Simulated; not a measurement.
Ionisation ladder of thulium, from Tm to Tm21+. Each ion is in the ground configuration listed by NIST, and IE = E(next ion) - E(this ion). All-electron calculation, Dirac Kohn-Sham, BLYP, spin-unpolarised, spherical densities, finite nucleus; open shells fill j = l - 1/2 first; Fermi nuclear charge, rms radius 5.2256 fm. Program: a radial shooting solver on a logarithmic mesh with Libxc functionals.

\begin{tabular}{lrrrrrrrr}
species & configuration & E (hartree) & IE, Delta-SCF (eV) & -e(HOMO) (eV) & HOMO & IE, NIST (eV) & kind & error (eV) \\ \hline
Tm & [Xe] 4f13 6s2 & -13581.5915 & 6.427 & 2.324 & 4f7/2 & 6.184 & exp. & +0.243 \\
Tm+ & [Xe] 4f13 6s1 & -13581.3553 & 12.247 & 9.020 & 4f7/2 & 12.07 & semi-emp. & +0.182 \\
Tm2+ & [Xe] 4f13 & -13580.9052 & 25.609 & 16.864 & 4f7/2 & 23.66 & semi-emp. & +1.949 \\
Tm3+ & [Xe] 4f12 & -13579.9641 & 45.099 & 34.890 & 4f7/2 & 42.41 & semi-emp. & +2.689 \\
Tm4+ & [Xe] 4f11 & -13578.3067 & 78.026 & 55.724 & 4f7/2 & - &  & - \\
Tm5+ & [Kr] 4d10 4f11 5s2 5p5 & -13575.4393 & 93.780 & 72.873 & 4f7/2 & 98 & theory & -4.220 \\
Tm6+ & [Kr] 4d10 4f11 5s2 5p4 & -13571.9930 & 110.06 & 90.785 & 4f7/2 & 116 & theory & -5.9 \\
Tm7+ & [Kr] 4d10 4f11 5s2 5p3 & -13567.9485 & 126.81 & 109.41 & 4f7/2 & 133 & theory & -6.2 \\
Tm8+ & [Kr] 4d10 4f11 5s2 5p2 & -13563.2884 & 152.76 & 128.69 & 4f7/2 & 160 & theory & -7.2 \\
Tm9+ & [Kr] 4d10 4f11 5s2 5p1 & -13557.6744 & 171.20 & 149.28 & 4f7/2 & 180 & theory & -8.8 \\
Tm10+ & [Kr] 4d10 4f11 5s2 & -13551.3829 & 184.86 & 170.49 & 4f7/2 & 205 & theory & -20.1 \\
Tm11+ & [Kr] 4d10 4f10 5s2 & -13544.5893 & 214.70 & 199.51 & 4f7/2 & 239 & theory & -24.3 \\
Tm12+ & [Kr] 4d10 4f9 5s2 & -13536.6991 & 264.38 & 230.15 & 4f7/2 & 274 & theory & -9.6 \\
Tm13+ & [Kr] 4d10 4f9 5s1 & -13526.9835 & 285.67 & 254.46 & 4f7/2 & 295 & theory & -9.3 \\
Tm14+ & [Kr] 4d10 4f9 & -13516.4855 & 296.00 & 279.27 & 4f7/2 & 317 & theory & -21.0 \\
Tm15+ & [Kr] 4d10 4f8 & -13505.6075 & 330.42 & 312.98 & 4f7/2 & 352 & theory & -21.6 \\
Tm16+ & [Kr] 4d10 4f7 & -13493.4647 & 366.23 & 348.10 & 4f7/2 & 387 & theory & -20.8 \\
Tm17+ & [Kr] 4d10 4f6 & -13480.0061 & 405.39 & 386.51 & 4f5/2 & 424 & theory & -18.6 \\
Tm18+ & [Kr] 4d10 4f5 & -13465.1081 & 444.02 & 424.49 & 4f5/2 & 460 & theory & -16.0 \\
Tm19+ & [Kr] 4d10 4f4 & -13448.7908 & 483.90 & 463.75 & 4f5/2 & 496 & theory & -12.1 \\
Tm20+ & [Kr] 4d10 4f3 & -13431.0077 & 525.02 & 504.26 & 4f5/2 & 530 & theory & -5.0 \\
Tm21+ & [Kr] 4d10 4f2 & -13411.7135 & 567.34 & 545.98 & 4f5/2 & 570 & theory & -2.7 \\
\end{tabular}

Reference values: NIST Atomic Spectra Database (exp. = measured, semi-emp. = semi-empirical, theory = theoretical value adopted there). Errors are taken from the NIST values before rounding. The ionisation energy per charge of the ion left behind rises most, in proportion, at Tm2+ ([Xe] 4f13), from 6.124 to 8.536 eV. Against the entries that are not theoretical the mean signed error is +5.0 % and the largest +8.2 %. Spin polarisation and multiplet splitting are left out, so open shells lie too high by an amount that depends on their filling.

Beside tabulated values, note that spin-unpolarised runs miss the spin-polarisation part of the exchange energy of open shells. No tabulated value is given for the 4+ ions of Nd, Pm and Eu to Yb, where it belongs to another shell than the one emptied here.

Time and hardware: 23 timed runs behind this took 0.12 to 3.9 s of wall time each (median 0.15 s), on one thread (processor not recorded).
